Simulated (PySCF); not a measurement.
CH9NPSi2 (doublet state).
Structure used (GFN2-xTB), in Å, numbered top down from 1:
```xyz
14
CH9NPSi2 angstrom
C     -1.2594   -1.1913    0.3409
N     -0.3151   -0.1008    0.4572
Si    -1.0124    1.4735    0.7120
Si     1.2946   -0.4954   -0.0454
P      2.6631    1.2077    0.3500
H     -2.1265   -1.0083    0.9734
H     -1.6080   -1.3089   -0.6890
H     -0.7970   -2.1282    0.6491
H     -1.7993    1.8733   -0.4638
H     -1.9091    1.3349    1.8644
H      0.0876    2.3933    0.9630
H      1.3204   -0.8594   -1.4763
H      1.6921   -1.6887    0.7218
H      3.7683    0.4976   -0.0994
```

The hyperfine couplings belong to this conformer and change with its torsions.

Identity: `CN([SiH3])[SiH2][PH]` [radical].

Computed, not measured: UKS B3LYP, pcH-1 on C H N P Si, non-relativistic, mean-field spin-orbit, GIAO in PySCF. Geometry: GFN2-xTB, one conformer, isolated molecule. A GFN2-xTB geometry isn't a minimum of the functional, and hyperfine couplings can be far from their values at a DFT geometry, by a factor of two or more for some ions and for spin on atoms past the first row. Stability of the SCF solution: not tested.

**Question.** The isotropic 29Si couplings are +31.3, +0.6 MHz. Assign them to Si3; Si4.

**Answer.** 
```json
{"site": "Si3", "a_iso (MHz)": "+0.6", "ρ(0) (bohr⁻³)": "-0.0007", "position": "3 bonds from P5", "distance from P5 (Å)": "3.70", "spin population": "0.00", "largest |T| (MHz)": "0.5"}
{"site": "Si4", "a_iso (MHz)": "+31.3", "ρ(0) (bohr⁻³)": "-0.0353", "position": "1 bond from P5", "distance from P5 (Å)": "2.22", "spin population": "-0.02", "largest |T| (MHz)": "1.9"}
```

ρ(0) is the spin density at the nucleus and T the dipolar tensor; a_iso includes a spin–orbit part; entries for several nuclei are means. The largest Mulliken spin population is on P5 (+1.01).

β density exceeds α density at some nuclei, such as Si4 (-0.0353) and H14 (-0.0079), spin density in bohr⁻³. In a single determinant that takes different orbitals for the two spins, that is spin polarisation.

Means are taken over nuclei equivalent by connectivity, which assumes that they swap fast.

The PySCF run behind this (14 atoms in its input) took 61 s of wall time on one thread of Arm Neoverse V2, with a peak memory of 0.92 GiB. The host was shared with other jobs.
